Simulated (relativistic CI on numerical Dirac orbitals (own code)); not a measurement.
Pu³⁺: 5f valence photoemission

Computed with this model: Dirac-Coulomb-Breit CI, KLI orbitals optimised for each configuration, model QED (radiative potential, 1s self-energy scaled to tabulated hydrogen-like ionisation energies), multiplet model of photoemission in the sudden approximation, unscaled Slater integrals; configurations [Rn] 5f5 → [Rn] 5f4; 300 K; Lorentzian 0.14 eV and Gaussian 0.3 eV FWHM. Energies are those of the free ion, without screening or charge transfer. The energies are binding energies and can lie tens of eV above those of solids. S is read from ⟨S²⟩ = S(S + 1).

free ion: ground-state S = 2.33, centroid 34.22 eV. Peaks (eV, height): 33.0 (100), 33.5 (29), 34.8 (34), 35.5 (33), 36.3 (8), 37.2 (13).

Strongest unbroadened transitions for free ion:

```csv
Energy (eV),Relative strength
32.98,100.0
33.52,24.0
34.02,1.1
34.74,28.5
34.83,6.2
35.05,0.7
35.16,1.8
35.41,14.7
35.51,19.0
35.74,0.7
36.23,3.1
36.31,0.8
36.33,2.6
36.84,1.4
37.12,7.5
37.32,7.5
37.59,1.1
37.81,0.9
```
